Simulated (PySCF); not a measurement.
Gas-phase reaction: 2 CH₃GeH₃ + C₄H₆ (cyclic) → 2 GeH₄ + 2 C₃H₅ (allyl)

Computed with PySCF and rigid-rotor harmonic-oscillator thermochemistry at 1 bar. S°(298 K) at PBE0/def2-TZVP differs from the NASA 1993 table for C₃H₅ (allyl) (-17 J/mol/K); whether the harmonic model or the table's entry is off was not settled. † marks an energy on the PBE0/def2-TZVP geometry and frequencies; other levels use their own. MP2 freezes the core. 6-31G* has spherical d functions here. Open shells (unrestricted): C₃H₅ (allyl) (multiplicity 2); the rest are closed-shell singlets. B3LYP is the form with VWN-RPA correlation. Ge: all electrons, no relativistic terms. MP2 isn't extrapolated to the basis-set limit; its ΔH°(298 K) is 323.0 kJ in def2-SVP and 349.2 kJ in def2-TZVPP. The harmonic model lacks anharmonicity and excited electronic states, which grow with temperature; levels with a mode under 35 cm⁻¹ are left out. Internal rotation in CH₃GeH₃ is treated as a harmonic vibration of one conformer, which makes the entropy rough. Warning, spin contamination: C₃H₅ (allyl) (HF/6-31G*, MP2/def2-SVP†).

| level | ΔE electronic, kJ | ΔH°(298 K), kJ | ΔS°(298 K), J/K | ΔG°(2500 K), kJ |
|---|---|---|---|---|
| B3LYP/6-31G* | 259 | 226 | 149 | -150 |
| B3LYP/def2-TZVP† | 238 | 207 | 150 | -167 |
| HF/6-31G* | 127 | 86 | 153 | -313 |
| MP2/def2-SVP† | 354 | 323 | 150 | -51 |
| PBE/def2-SVP | 285 | 257 | 150 | -114 |
ΔH° is lowest at HF/6-31G* and highest at MP2/def2-SVP†. No reference value is set beside these.
